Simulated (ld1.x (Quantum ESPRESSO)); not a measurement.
**What one change does to a pseudopotential (Po, TM)**

```
Element                 : polonium
Generator               : ld1.x (Quantum ESPRESSO) 7.5
Type                    : norm-conserving Troullier–Martins (Kleinman–Bylander form)
Functional              : LDA (PZ)
Relativity              : scalar-relativistic
Frozen core             : [Xe] 4f14 5d10
Valence charge          : 6
Reference configuration : 6s1 6p5
Partial waves           : 6p (bound): rc 2.05 bohr; 6s (bound): rc 1.50 bohr
Local potential         : the s channel
Core correction         : a·sin(br)/r model core inside 1.00 bohr
```

Change: all radii but the core radius scaled by about 0.89 (s 1.34, p 1.82 bohr).

Cutoffs: the cutoffs (Ry, on a coarse ladder) from which the occupation-weighted sum of valence levels, in a spherical-Bessel basis at the reference potential, stays within 10 and 1 mRy of its value at 400 Ry; they do not see the model core or the augmentation charge, which bear on the density cutoff. Errors are all-electron minus pseudo energies relative to the spin-unpolarised reference configuration.

**Question.** What does the change do?

**Answer.** The potential gets harder (45 Ry and 110 Ry → 110 Ry and 200 Ry); a bound ghost appears in p, which as a rule spoils a file; of the 9 tests that both files solve, the error grows in 4 and shrinks in 0 by more than 15 % and 0.3 meV (median size 27.3 → 28.2 meV). A smaller radius makes the pseudo-wave follow the all-electron one further in, where it bends more sharply, so more plane waves are needed. That the errors move this way runs against the usual rule that smaller radii transfer better.

| quantity | base | changed |
| --- | --- | --- |
| cutoff, loose | 45 Ry | 110 Ry |
| cutoff, tight | 110 Ry | 200 Ry |
| loose cutoff by channel (10 mRy a level) | p 10 Ry, s 40 Ry | p 30 Ry, s 100 Ry |
| bound ghosts | none | p |
| error for 6s2 6p4, meV [ΔE -11.56 eV] | -27 | -26 |
| error for 6s2 6p3, meV [ΔE -2.13 eV] | -25 | -30 |
| error for 6s2 6p2, meV [ΔE 15.16 eV] | -39 | -53 |
| error for 6s1 6p4, meV [ΔE 10.11 eV] | -8.6 | -8.8 |
| error for 6s2 6p0, meV [ΔE 76.05 eV] | -274 | -305 |
| error for 6s2 6p4.3, meV [ΔE -13.00 eV] | -28 | -26 |
| error for 6s0 6p6, meV [ΔE 11.91 eV] | -35 | -52 |
| error for 6s1 6p5 (spin-polarised), meV [ΔE -0.47 eV] | -1.7 | -2.1 |
| error for 6s2 6p4 (spin-polarised), meV [ΔE -12.00 eV] | -27 | -28 |

 A true bound ghost makes a file unfit for plane-wave use even where its test errors are small: the radial tests pick states by their node count and pass the ghost by.

Two timed runs behind this took 1.6 s of wall time each, on one thread (processor not recorded).
